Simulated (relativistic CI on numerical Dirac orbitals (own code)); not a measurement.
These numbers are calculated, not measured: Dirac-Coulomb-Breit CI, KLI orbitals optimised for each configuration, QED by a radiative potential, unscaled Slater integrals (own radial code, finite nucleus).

The strongest absorption lines from the ground level of an ion, among the configurations computed and to levels below about 10700 eV (vacuum wavelength in nm, gf): 0.11660 (0.03), 0.11834 (0.031), 0.13296 (0.059), 0.13699 (0.071), 0.17983 (0.16), 0.19535 (0.27), 0.78219 (0.88), 5.0318 (0.059).

Task: Which ion is it?
A. Cm85+
B. Ds99+
C. Ac78+
D. Lr92+

Result: A. Cm85+ has 11 electrons and the ground level 3s 2S_1/2; the strongest line goes to 3p 2P°_3/2. The pattern of lines fixes the number of electrons, and along that sequence the line energies rise steadily with the charge (about as its square where n changes within one kind of shell, about linearly where n is kept but much faster in heavy ions where fine structure, which grows about as Z⁴, sets the gap, and irregularly where shells cross), which fixes Z. Configurations outside the model, such as inner-shell arrays, can give stronger lines. At this charge energies of transitions that change n are usually good to better than 1 %, and those within a shell (Δn = 0) to a few per cent.

Cost: the calculation behind this took 0.4 s on one thread (processor not recorded).
